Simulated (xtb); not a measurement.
Cl$_{4}$F$_{2}$Ga$_{2}$, singlet, geometry from GFN2-xTB (such geometries of metal compounds can be far from the true shape); GFN2-xTB run with xtb.

xtb was given this input:
```
$ xtb mol.xyz --gfn 2 --json

# file mol.xyz
8

Ga     1.61342749     0.00143415     0.00081136
Ga    -1.61342749    -0.00143415    -0.00081136
F     -0.00110633     1.24695478    -0.00411769
Cl     2.33949676     0.00845802     1.93276290
Cl     2.34145082    -0.00429719    -1.93040894
F      0.00110633    -1.24695478     0.00411769
Cl    -2.34145082     0.00429719     1.93040894
Cl    -2.33949676    -0.00845802    -1.93276290
```

Output, abridged:

```
   ID    Z sym.   atoms
    1   31 Ga     1, 2
    2    9 F      3, 6
    3   17 Cl     4, 5, 7, 8

           -------------------------------------------------
          |                Calculation Setup                |
           -------------------------------------------------

molecular fragmentation (1/2 indicates fragments):
11111112
# atoms in fragment 1/2:     7     1
 fragment masses (1/2) :      283.80       35.45
CMA distance (Bohr)    :   6.451
constraining FC (au)   :  0.0500

           -------------------------------------------------
          |                 G F N 2 - x T B                 |
           -------------------------------------------------

          ...................................................
          :                      SETUP                      :
          :.................................................:
          :  # basis functions                  68          :
          :  # atomic orbitals                  62          :
          :  # shells                           22          :
          :  # electrons                        48          :
          :  max. iterations                   250          :
          :  Hamiltonian                  GFN2-xTB          :
          :  restarted?                      false          :
          :  GBSA solvation                  false          :
          :  PC potential                    false          :
          :  electronic temp.          300.0000000     K    :
          :  accuracy                    1.0000000          :
          :  -> integral cutoff          0.2500000E+02      :
          :  -> integral neglect         0.1000000E-07      :
          :  -> SCF convergence          0.1000000E-05 Eh   :
          :  -> wf. convergence          0.1000000E-03 e    :
          :  Broyden damping             0.4000000          :
          :  net charge                          0          :
          :  unpaired electrons                  0          :
          ...................................................

 iter      E             dE          RMSdq      gap      omega  full diag
   1    -30.4304367 -0.304304E+02  0.245E+01    5.27       0.0  T
   2    -30.5014358 -0.709991E-01  0.161E+01    4.76       1.0  T
   3    -30.5011535  0.282328E-03  0.142E+00    5.03       1.0  T
   4    -30.5042571 -0.310361E-02  0.134E+00    4.84       1.0  T
   5    -30.5044700 -0.212905E-03  0.677E-01    4.89       1.0  T
[...]
         :: total energy             -30.484037826165 Eh    ::
[...]
     2  31 Ga       3.056     0.108   216.001    32.959
     3   9 F        1.276    -0.220    11.431     3.995
     4  17 Cl       0.793     0.056    97.412    15.098
     5  17 Cl       0.793     0.056    97.412    15.098
     6   9 F        1.276    -0.220    11.431     3.995
     7  17 Cl       0.793     0.056    97.412    15.098
     8  17 Cl       0.793     0.056    97.412    15.098

 Mol. C6AA /au·bohr⁶  :       5525.187179
 Mol. C8AA /au·bohr⁸  :     342368.448603
 Mol. α(0) /au        :        134.300690

Wiberg/Mayer (AO) data.
largest (>0.10) Wiberg bond orders for each atom

 ---------------------------------------------------------------------------
     #   Z sym  total        # sym  WBO       # sym  WBO       # sym  WBO
 ---------------------------------------------------------------------------
     1  31 Ga   3.868 --     5 Cl   1.370     4 Cl   1.370     6 F    0.557
                             3 F    0.557
     2  31 Ga   3.868 --     7 Cl   1.370     8 Cl   1.370     3 F    0.557
                             6 F    0.557
     3   9 F    1.356 --     2 Ga   0.557     1 Ga   0.557
     4  17 Cl   1.667 --     1 Ga   1.370     5 Cl   0.196
     5  17 Cl   1.667 --     1 Ga   1.370     4 Cl   0.196
     6   9 F    1.356 --     1 Ga   0.557     2 Ga   0.557
     7  17 Cl   1.667 --     2 Ga   1.370     8 Cl   0.196
     8  17 Cl   1.667 --     2 Ga   1.370     7 Cl   0.196
 ---------------------------------------------------------------------------

Topologies differ in total number of bonds
Writing topology from bond orders to xtbtopo.mol

molecular dipole:
                 x           y           z       tot (Debye)
 q only:       -0.000      -0.000      -0.000
   full:       -0.000      -0.000      -0.000       0.000
molecular quadrupole (traceless):
                xx          xy          yy          xz          yz          zz
 q only:        6.113       0.012      -7.123       0.003       0.027       1.009
  q+dip:        0.089       0.004      -4.124      -0.002       0.027       4.035
   full:        4.801       0.006      -1.494       0.004      -0.006      -3.307

           -------------------------------------------------
          | TOTAL ENERGY              -30.484037826165 Eh   |
          | GRADIENT NORM               0.000014048265 Eh/α |
          | HOMO-LUMO GAP               4.871414886272 eV   |
           -------------------------------------------------

normal termination of xtb
```
